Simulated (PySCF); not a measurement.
Compound: B₂BrH₅O₂Si.
SMILES: `BOB(Br)O[SiH3]`

Jobs on this species (11 atoms, 80 electrons) with PySCF (density fitting). Hardware of each: one thread of an Arm Neoverse V1 (shared host). Times come from a shared host and carry two figures at best. Peak memory is the resident size of the whole Python process, interpreter and libraries included.

```tsv
level and settings	work	basis functions	SCF cycles	wall time	peak memory
PBE/pcSseg-1	shieldings	158	?	?	?
PBE0/def2-SVPD	10 singlets by full TDDFT, 4 Tamm–Dancoff triplets, polarisability, ΔSCF ions	191	11	3.0 min	0.85 GiB
PBE0/6-31G*	10 singlets by full TDDFT, 4 Tamm–Dancoff triplets, polarisability	116	11	22 s	0.57 GiB
LC-wPBE/def2-SVPD	10 singlets by full TDDFT, 4 Tamm–Dancoff triplets, polarisability, ΔSCF ions	191	12	4.5 min	0.87 GiB
PBE0/def2-TZVP	10 singlets by full TDDFT, 4 Tamm–Dancoff triplets, polarisability	239	12	72 s	0.91 GiB
CAM-B3LYP/def2-SVPD	10 singlets by full TDDFT, 4 Tamm–Dancoff triplets, polarisability, ΔSCF ions	191	11	4.7 min	1.0 GiB
LDA/pcSseg-1	shieldings	158	14	19 s	0.86 GiB
HF/pcSseg-1	shieldings	158	11	11 s	0.86 GiB
LDA/def2-SVPD	10 singlets by full TDDFT, 4 Tamm–Dancoff triplets, polarisability, ΔSCF ions	191	12	2.4 min	0.68 GiB
```

Problem. Fill in the missing figures.

Solution. 
- PBE/pcSseg-1; shieldings: 23 s, 0.81 GiB, 14 SCF cycles

Problem. What do all jobs in the table cost together?

Solution. About 17 min; the longest takes about 28 % of that, and about 26 times as long as the shortest.
